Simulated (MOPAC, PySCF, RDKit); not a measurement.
Conformational energy of SMILES o1c(-c2c(OC)cccc2)ccc1 (C11H10O2). Scanned: dihedral C1–O2–C3–C4; all other coordinates were relaxed at GFN2-xTB. Points at φ and −φ are mirror images. Heavy atoms are numbered in the order of the SMILES COc1ccccc1-c1ccco1, hydrogens after them in the order of the atoms that carry them; the mirror image has the same energies with the sign of each dihedral reversed.

Levels: RKS-LDA (SVWN5)/6-31G* = restricted LDA (SVWN5)/6-31G*, spherical d, density fitting // GFN2-xTB (PySCF); MMFF94 // GFN2-xTB (RDKit); AM1, restricted, heats of formation // GFN2-xTB (MOPAC).

Energies in eV, each method relative to its own lowest point.

| φ / ° | RKS-LDA (SVWN5)/6-31G* | MMFF94 | AM1 |
|---|---|---|---|
| -150 | 0.351 | 0.251 | 0.191 |
| -120 | 0.249 | 0.152 | 0.096 |
| -90 | 0.194 | 0.024 | 0.055 |
| -60 | 0.184 | 0.025 | 0.036 |
| -30 | 0.068 | 0.004 | 0.014 |
| 0 | 0.000 | 0.000 | 0.000 |
| 30 | 0.068 | 0.004 | 0.014 |
| 60 | 0.184 | 0.025 | 0.036 |
| 90 | 0.194 | 0.024 | 0.055 |
| 120 | 0.249 | 0.152 | 0.096 |
| 150 | 0.351 | 0.251 | 0.191 |
| 180 | 0.441 | 0.307 | 0.206 |
